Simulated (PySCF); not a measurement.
Yb(NC)2 at several levels of theory

Computed with PySCF 2.14.0 (density fitting, no spin-orbit coupling) at the geometry relaxed with PBE0:

```xyz
5
Yb(NC)2 (singlet in the valence; each metal's 4f electrons, 14 of them, lie in its core potential, out of spins and levels)
Yb    0.0000    0.0000    0.7468
N     2.3174    0.0000    0.6842
C     3.5001    0.0000    0.7130
N    -2.3174    0.0000    0.6842
C    -3.5001    0.0000    0.7130
```

| level | basis | state | HOMO (eV) | gap (eV) | charge on Yb1 (e) | population of f-type functions on Yb1 (polarisation alone where 4f lies in the core) | dipole about the centre of mass (D) | largest force component (eV/Å) |
| --- | --- | --- | --- | --- | --- | --- | --- | --- |
| PBE0 | Yb lcecp-0-SVP with ECP60, N def2-SVP, C def2-SVP | singlet | – | – | 1.07 | 0.01 | 0.35 | 0.00 |
| revPBE | the same | singlet | – | – | 0.95 | 0.01 | 0.34 | 1.61 |
| PBE0 | Yb lcecp-0-TZVP with ECP60, N def2-TZVP, C def2-TZVP | singlet | – | – | 1.40 | 0.02 | 0.35 | 0.96 |

In the lcecp rows the 4f levels are missing from HOMO and gap, and the state counts the valence alone.

Charges are Mulliken's, which hang on the basis. The relaxation used the grid (50, 194), these runs (75, 302) or, all-electron (x2c bases, spin-free X2C Hamiltonian), (99, 590).

**Question.** What does BLYP with Yb lcecp-0-SVP with ECP60, N def2-SVP, C def2-SVP give here?

**Answer.** state singlet, charge on Yb1 (e) 0.88, population of f-type functions on Yb1 (polarisation alone where 4f lies in the core) 0.01, dipole about the centre of mass (D) 0.33, largest force component (eV/Å) 1.32. Time: 3.5 s on 2 threads of Arm Neoverse V1, with other jobs on the host, from an already converged density.

A frequency check found unstable modes (1, the lowest at -23 cm⁻¹), so the relaxed geometry is a saddle point, or these are noise. An lcecp potential fixes the number of 4f electrons, so in runs with it no electron can move into or out of that shell.
